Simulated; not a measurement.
Saddle point of CH10O2Si2, closed shell (Si₂H₆O ([SiH3][O][SiH3]) + CH₄O ([CH3][OH]) → CH₈O₂Si₂ ([CH3][O][SiH2][O][SiH3]) + H₂; bonds formed: Si1–O8, H2–H7; bonds broken: Si1–H2, H7–O8), PBE0-D4/def2-TZVP structure:

Si1  (-0.598, 0.405, 0.326)
H2  (0.831, 0.730, -0.686)
O3  (-1.450, 0.021, -1.025)
Si4  (-1.097, 0.156, -2.627)
H5  (-0.545, 1.829, 0.749)
H6  (-1.475, -0.234, 1.357)
H7  (1.310, 0.053, 0.146)
O8  (0.841, -0.567, 0.928)
C9  (1.236, -0.707, 2.292)
H10  (-2.315, -0.251, -3.371)
H11  (-0.745, 1.552, -2.992)
H12  (0.028, -0.742, -2.996)
H13  (1.741, 0.196, 2.638)
H14  (1.901, -1.566, 2.378)
H15  (0.336, -0.874, 2.884)
(Å)

Energies are electronic, without zero-point energy. Barriers and step energies count from the start structure reached by relaxing down the imaginary mode; all methods use the PBE0-D4 structures, on which another method's saddle can fall below an end. Basis: def2-TZVPP, with def2-QZVPP for the basis limit; cores frozen in the correlated methods. B3LYP uses VWN-RPA correlation. Extrapolation: Hartree–Fock as exp(−7.88 √X), correlation as X^−2.97.

```json
{"method": "SPW92", "barrier (kcal/mol)": "?", "step energy (kcal/mol)": "-14.99"}
{"method": "PBE-D4", "barrier (kcal/mol)": "28.12", "step energy (kcal/mol)": "-16.53"}
{"method": "BLYP-D4", "barrier (kcal/mol)": "31.92", "step energy (kcal/mol)": "-18.97"}
{"method": "r2SCAN-D4", "barrier (kcal/mol)": "?", "step energy (kcal/mol)": "-18.73"}
{"method": "B97M-V", "barrier (kcal/mol)": "?", "step energy (kcal/mol)": "-18.29"}
{"method": "PBE0-D4", "barrier (kcal/mol)": "31.58", "step energy (kcal/mol)": "-16.83"}
{"method": "B3LYP-D4", "barrier (kcal/mol)": "34.35", "step energy (kcal/mol)": "-18.92"}
{"method": "r2SCAN0-D4", "barrier (kcal/mol)": "32.78", "step energy (kcal/mol)": "-18.52"}
{"method": "BHLYP-D4", "barrier (kcal/mol)": "38.47", "step energy (kcal/mol)": "-19.23"}
{"method": "CAM-B3LYP-D4", "barrier (kcal/mol)": "34.82", "step energy (kcal/mol)": "-18.77"}
{"method": "wB97X-V", "barrier (kcal/mol)": "34.97", "step energy (kcal/mol)": "-17.86"}
{"method": "wB97M-V", "barrier (kcal/mol)": "33.94", "step energy (kcal/mol)": "-17.85"}
{"method": "B2PLYP", "barrier (kcal/mol)": "35.67", "step energy (kcal/mol)": "-18.72"}
{"method": "PBE-QIDH", "barrier (kcal/mol)": "33.97", "step energy (kcal/mol)": "-17.81"}
{"method": "RPA on PBE", "barrier (kcal/mol)": "36.32", "step energy (kcal/mol)": "-17.81"}
{"method": "HF", "barrier (kcal/mol)": "49.82", "step energy (kcal/mol)": "-19.41"}
{"method": "MP2", "barrier (kcal/mol)": "34.01", "step energy (kcal/mol)": "-19.69"}
{"method": "CCSD", "barrier (kcal/mol)": "38.03", "step energy (kcal/mol)": "-18.08"}
{"method": "CCSD(T)", "barrier (kcal/mol)": "35.58", "step energy (kcal/mol)": "-18.24"}
```

Problem. Fill in the withheld barriers. (Judge from chemistry; the value comes from the calculation.)

Solution. The calculation gives: B97M-V 32.02; r2SCAN-D4 30.30; SPW92 20.63 kcal/mol. Each is the energy of the saddle less that of the start structure, by the same method.

For comparison, the barrier by CCSD(T) at an estimated basis limit (MP2 extrapolated from triple and quadruple zeta, plus CCSD(T) − MP2 in triple zeta) is 35.17 kcal/mol.

No T1 diagnostic of these runs exceeds 0.013.

Labels in which every atom is bracketed show which atoms are joined, not bond orders.

For scale, one of the runs: CCSD(T)/def2-TZVPP, 317 basis functions, launched by `dft run in.yaml --threads 8 --pin off --events-out ev --progress --plain --max-ram 19148MiB`. Hardware: 8 CPU threads of an Arm Neoverse V2, shared host. Wall time 3.7 min; peak host memory 12 GiB.
